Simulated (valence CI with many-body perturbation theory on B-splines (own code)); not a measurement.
**E1 line list for Sg III**

Computed by configuration interaction combined with many-body perturbation theory (CI+MBPT): four valence electrons over a frozen Dirac-Fock core [Rn] 5f14, a basis of 9 s, 9 p, 10 d, 8 f, 5 g, 3 h, 1 i functions for each j, with the one-electron correlation potential Σ1 (screened to all orders), the two-electron term Σ2, the three-electron term Σ3, Breit, model QED; selected single and double excitations, second order for the rest, scaled by the run's own slope (own B-spline code, finite nucleus).

No measured spectrum was set against this ion. As an estimate, terms of the open shell hold to 2 to 4 % of their energy, and close levels can change places; different configurations can be misplaced against each other by 1,000 to 8,000 cm⁻¹. Core correlation moves these levels by up to 13000 cm⁻¹, and in measured spectra 5 to 20 % of such shifts remained as error; rates that hang on mixing are uncertain with them. Among the levels kept, up to 310 cm⁻¹ of a level comes from second order outside the variational space, and about a tenth of that is noise between levels of different J, which matters for small intervals.

Lines 1 to 50 of 111 in falling wavelength, among levels below 49880 cm⁻¹, chosen from the strongest by gf and those to the six lowest levels. Wavelengths and rates use the calculated energies, so an error of 2000 cm⁻¹ moves a line at 22480 Å by 45 % and its rate by three times that or more. Electric multipoles are in the length gauge, E1 and E2 with the static RPA response of the core. Weak lines are less certain than strong ones. Lines between different terms over intervals too small for the method are left out, as are lines whose strength nearly cancels. The highest levels of a list are the least certain.

Names give the largest LS component (configuration and term), which can be under half, so a name can repeat, a term be missing and a line seem to break the LS rules; names also repeat where a configuration has a term twice. Letters in brackets count levels of one name in rising energy.

| λ vac (Å) | Upper | Lower | A (s⁻¹) | S (a.u.) with core polarisation | S without |
| --- | --- | --- | --- | --- | --- |
| 22480 | 6d²7s7p ⁵G°_2 [b] | 6d⁴ ³D_1 | 5.75e+02 | 1.61e-02 | 1.93e-02 |
| 21290 | 6d²7s7p ⁵F°_1 | 6d⁴ ³D_1 | 1.11e+03 | 1.58e-02 | 1.82e-02 |
| 20850 | 6d⁴ ³D_1 | 6d²7s7p ⁵G°_2 [a] | 7.55e+02 | 1.01e-02 | 1.14e-02 |
| 19500 | 6d²7s7p ⁵G°_2 [a] | 6d³7s ³D_2 | 5.64e+00 | 1.03e-04 | 1.06e-04 |
| 18930 | 6d²7s7p ⁵G°_3 | 6d³7s ³F_4 [a] | 4.75e+02 | 1.11e-02 | 1.22e-02 |
| 17440 | 6d²7s7p ⁵G°_3 | 6d³7s ³F_3 [c] | 1.21e+03 | 2.23e-02 | 2.52e-02 |
| 16480 | 6d⁴ ³F_2 | 6d²7s7p ⁵G°_2 [a] | 1.94e+03 | 2.15e-02 | 2.43e-02 |
| 16450 | 6d²7s7p ⁵G°_2 [b] | 6d³7s ³F_3 [c] | 1.40e-01 | 1.53e-06 | 1.51e-05 |
| 16320 | 6d²7s7p ⁵F°_1 | 6d³7s ³P_0 [c] | 9.36e+01 | 6.02e-04 | 4.71e-04 |
| 15230 | 6d²7s7p ⁵G°_2 [a] | 6d³7s ³D_1 [b] | 1.17e+03 | 1.02e-02 | 1.18e-02 |
| 13270 | 6d²7s7p ⁵G°_2 [a] | 6d³7s ³P_2 [a] | 3.82e+01 | 2.21e-04 | 2.45e-04 |
| 12270 | 6d²7s7p ⁵G°_3 | 6d⁴ ³G_4 | 5.66e+01 | 3.61e-04 | 7.82e-04 |
| 12230 | 6d⁴ ³D_2 | 6d²7s7p ⁵G°_2 [a] | 4.18e+00 | 1.89e-05 | 3.20e-05 |
| 11730 | 6d⁴ ³D_3 | 6d²7s7p ⁵G°_2 [a] | 1.18e+01 | 6.55e-05 | 6.31e-05 |
| 11490 | 6d²7s7p ⁵G°_2 [b] | 6d³7s ¹P_1 | 2.24e+03 | 8.38e-03 | 1.04e-02 |
| 11170 | 6d²7s7p ⁵F°_1 | 6d³7s ¹P_1 | 3.34e+02 | 6.89e-04 | 9.48e-04 |
| 11100 | 6d²7s7p ⁵G°_2 [a] | 6d³7s ³F_3 [a] | 6.40e+02 | 2.16e-03 | 2.63e-03 |
| 10740 | 6d²7s7p ⁵G°_3 | 6d³7s ³F_3 [b] | 7.15e+01 | 3.06e-04 | 4.10e-04 |
| 10690 | 6d²7s7p ⁵G°_3 | 6d³7s ³F_2 [b] | 4.35e+02 | 1.84e-03 | 2.49e-03 |
| 10380 | 6d²7s7p ⁵G°_3 | 6d⁴ ⁵D_4 [b] | 1.48e+03 | 5.73e-03 | 6.70e-03 |
| 10350 | 6d²7s7p ⁵G°_2 [b] | 6d³7s ³F_3 [b] | 5.71e+03 | 1.56e-02 | 1.93e-02 |
| 10310 | 6d²7s7p ⁵G°_2 [b] | 6d³7s ³F_2 [b] | 2.90e+03 | 7.86e-03 | 9.82e-03 |
| 10050 | 6d²7s7p ⁵F°_1 | 6d³7s ³F_2 [b] | 1.91e+04 | 2.87e-02 | 3.49e-02 |
| 9878 | 6d³7s ³P_2 [b] | 6d²7s7p ⁵G°_2 [a] | 2.11e+03 | 5.03e-03 | 5.64e-03 |
| 9284 | 6d³7s ³D_1 [c] | 6d²7s7p ⁵G°_2 [a] | 6.90e+01 | 8.18e-05 | 8.61e-05 |
| 9009 | 6d²7s7p ⁵G°_3 | 6d³7s ³D_3 [b] | 4.57e+02 | 1.15e-03 | 1.36e-03 |
| 8837 | 6d²7s7p ⁵G°_3 | 6d³7s ³F_2 [a] | 1.45e+03 | 3.46e-03 | 4.19e-03 |
| 8750 | 6d²7s7p ⁵G°_2 [a] | 6d³7s ⁵P_2 [b] | 5.33e+03 | 8.81e-03 | 1.05e-02 |
| 8737 | 6d²7s7p ⁵G°_2 [b] | 6d³7s ³D_3 [b] | 9.81e+02 | 1.61e-03 | 2.01e-03 |
| 8668 | 6d²7s7p ⁵G°_3 | 6d³7s ³H_4 [b] | 1.48e+02 | 3.32e-04 | 1.06e-03 |
| 8575 | 6d²7s7p ⁵G°_2 [b] | 6d³7s ³F_2 [a] | 1.21e+04 | 1.89e-02 | 2.23e-02 |
| 8395 | 6d²7s7p ⁵F°_1 | 6d³7s ³F_2 [a] | 5.51e+04 | 4.83e-02 | 5.85e-02 |
| 8041 | 6d⁴ ³F_3 | 6d²7s7p ⁵G°_2 [a] | 9.45e+01 | 1.70e-04 | 1.94e-04 |
| 7883 | 6d²7s7p ⁵G°_2 [a] | 6d⁴ ⁵D_3 | 4.61e+02 | 5.58e-04 | 7.27e-04 |
| 7828 | 6d²7s7p ⁵G°_3 | 6d³7s ³D_3 [a] | 2.61e+02 | 4.33e-04 | 4.66e-04 |
| 7621 | 6d²7s7p ⁵G°_2 [b] | 6d³7s ³D_3 [a] | 4.55e+02 | 4.97e-04 | 5.39e-04 |
| 7475 | 6d²7s7p ⁵F°_1 | 6d³7s ³P_0 [b] | 5.23e+04 | 3.24e-02 | 4.06e-02 |
| 7129 | 6d²7s7p ⁵G°_3 | 6d³7s ³D_2 | 5.78e+03 | 7.24e-03 | 8.65e-03 |
| 6957 | 6d²7s7p ⁵G°_2 [b] | 6d³7s ³D_2 | 1.38e+03 | 1.15e-03 | 1.18e-03 |
| 6900 | 6d²7s7p ⁵G°_2 [a] | 6d³7s ⁵P_3 | 1.37e+01 | 1.11e-05 | 1.37e-05 |
| 6867 | 6d²7s7p ⁵G°_2 [a] | 6d⁴ ⁵D_2 [b] | 5.59e+03 | 4.46e-03 | 5.33e-03 |
| 6838 | 6d²7s7p ⁵F°_1 | 6d³7s ³D_2 | 1.82e+04 | 8.63e-03 | 1.04e-02 |
| 6758 | 6d²7s7p ⁵G°_2 [a] | 6d³7s ³D_1 [a] | 5.39e+04 | 4.11e-02 | 4.77e-02 |
| 6325 | 6d²7s7p ⁵G°_2 [b] | 6d³7s ³D_1 [b] | 3.40e+03 | 2.12e-03 | 2.80e-03 |
| 6227 | 6d²7s7p ⁵F°_1 | 6d³7s ³D_1 [b] | 4.25e+02 | 1.52e-04 | 1.88e-04 |
| 6135 | 6d²7s7p ⁵G°_2 [a] | 6d⁴ ⁵D_1 | 1.05e+04 | 6.01e-03 | 6.98e-03 |
| 6086 | 6d²7s7p ⁵G°_3 | 6d³7s ³P_2 [a] | 2.13e+02 | 1.66e-04 | 1.63e-04 |
| 6046 | 6d²7s7p ⁵G°_2 [a] | 6d⁴ ⁵D_2 [a] | 7.65e+04 | 4.17e-02 | 5.00e-02 |
| 5960 | 6d²7s7p ⁵G°_2 [b] | 6d³7s ³P_2 [a] | 1.61e+00 | 8.43e-07 | 6.92e-06 |
| 5905 | 6d²7s7p ⁵G°_3 | 6d⁴ ⁵D_4 [a] | 1.53e+02 | 1.09e-04 | 2.70e-04 |

Time and hardware: the calculation behind this took 8.1 min of wall time on one thread of Intel Xeon at 2.3 GHz. The host was shared, so the time is rough.
